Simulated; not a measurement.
Species: SbCl (charge 0, triplet). 
Geometry from a B3LYP-D3(BJ)/def2-TZVP optimisation:
```xyz
2

Sb     0.0000     0.0000    -0.5910
Cl     0.0000     0.0000     1.7731
```
Charge 0, spin multiplicity 3.

Basis-set convergence of Hartree-Fock and MP2 correlation energies (hartree) with the program. Correlated levels leave the core frozen; radicals and triplets are spin-unrestricted; no spin-orbit term is included. Frozen are the shells of the preceding noble gas and the d and f shells that filled before the atom's block. In def2 rows, elements after Kr have scalar-relativistic effective core potentials.

| basis | functions | E(HF) | E(corr, MP2) |
|---|---|---|---|
| def2-SVPD | 59 | -698.66102 | -0.20339 |
| def2-TZVPPD | 107 | -698.81969 | -0.26474 |
| def2-QZVPPD | 167 | -698.83383 | -0.29096 |

Question: Extrapolate the correlation energy of the two largest sets (X = 3 and 4) as X^-3.

Answer: E(corr) = (64·(-0.29096) - 27·(-0.26474))/37 = -0.3101 Eh, an estimate of the basis-set limit. The largest set recovers 93.8 % of it.
